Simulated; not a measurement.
Si₃C₆F₆, a cluster. Total charge 0; singlet. Geometry r2SCAN-D4/def2-SVP, basis def2-TZVP.

```xyz
15

F    -2.914    0.355   -2.475
Si   -2.487   -0.009   -0.975
F    -3.818   -0.380   -0.164
C    -1.570    1.347   -0.185
C    -0.643    1.941    0.366
Si    0.996    2.223    1.097
F     1.801    3.377    0.329
F     0.897    2.641    2.640
C     1.781    0.597    0.886
C     1.912   -0.584    0.563
Si    1.491   -2.213   -0.122
F     2.469   -2.627   -1.321
F     1.567   -3.365    0.990
C    -0.211   -1.944   -0.700
C    -1.269   -1.357   -0.928
```

```json
{"run": "A", "HOMO (eV)": "-9.11", "LUMO (eV)": "-2.71"}
{"run": "B", "HOMO (eV)": "-9.39", "LUMO (eV)": "-2.57"}
{"run": "C", "HOMO (eV)": "-8.44", "LUMO (eV)": "-3.29"}
{"run": "D", "HOMO (eV)": "-8.18", "LUMO (eV)": "-3.40"}
```

B3LYP takes the VWN-RPA correlation.

**Question.** The runs used B3LYP, PBE, PBE0, r2SCAN. Estimate which is which.

**Answer.** A B3LYP (20 % exact exchange); B PBE0 (25 % exact exchange); C r2SCAN (0 % exact exchange); D PBE (0 % exact exchange). Exact exchange lowers occupied and raises empty levels; among semilocal functionals meta-GGAs tend to open the gap a little, and such runs are hard to tell apart. The gap grows from 4.78 eV (PBE) to 6.82 eV (PBE0).

Timing: 4 timed runs behind this (inputs of 15 atoms) needed 14 to 29 s of wall time each, on 4 threads of Arm Neoverse V1. Among them: r2SCAN-D4/def2-TZVP single point, 24 s. Launch command: `dft run in.yaml --threads 4 --pin off --events-out ev --progress --plain --max-ram 6963MiB`. The hosts were shared with other jobs. The program was a development build.
